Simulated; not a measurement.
One composition, many first guesses: CH12Si4, drawn as C[Si]([SiH3])([SiH3])[SiH3]. Multiplicity 1 throughout.

Atoms are numbered as in this geometry, which each start damages in one way:

```xyz
17

C     -0.1866    -0.2752     1.9480
Si    -0.0104    -0.0154     0.1090
Si    -0.0144     2.1690    -0.3422
Si    -1.7129    -0.9915    -0.9513
Si     1.9079    -0.9110    -0.5931
H     -1.1413     0.1712     2.2942
H     -0.1843    -1.3622     2.1692
H      0.6613     0.2113     2.4724
H      0.1248     2.3634    -1.7928
H     -1.2814     2.7565     0.1171
H      1.1112     2.8096     0.3537
H     -2.9759    -0.3965    -0.4906
H     -1.7057    -2.4318    -0.6564
H     -1.5652    -0.7814    -2.3989
H      1.9065    -2.3515    -0.2992
H      3.0288    -0.2631     0.1033
H      2.0375    -0.7013    -2.0425
```
Charge 0, spin multiplicity 1.

Level of theory: PBE0/def2-TZVP, restricted.

```tsv
	start	first stationary point	final structure	point group	ΔE (kcal/mol)
A	every atom displaced at random, sigma 0.10 A	minimum	same bonds	C3v	0.0
B	all coordinates scaled by 0.85	minimum	same bonds	C3v	0.0
C	all coordinates scaled by 1.40	minimum	same bonds	C3v	0.0
D	positions of C1 and Si4 exchanged	minimum	same bonds	C3v	0.0
E	all coordinates scaled by 1.20	minimum	same bonds	C3v	0.0
F	H9 moved onto Si5	very flat minimum	complex of CH8Si3 + H4Si (closest contact H···H 2.9 Å)	C1	54.5
G	bond C1-H7 stretched by 0.5 A	minimum	same bonds	C3v	0.0
```

ΔE is the electronic energy of the final structure above the lowest one found. Bonds are judged by distance (1.2 times the sum of covalent radii, 1.32 for bridging hydrogen, 1.5 where pieces are held stiffly; atoms across a flat four-ring of two O, N, S or halogen bridges, and doubly bridged s-block atoms, are not joined). A few starts can't show that the lowest structure is among them.
F: Distances between the pieces and their soft modes are only loosely converged.
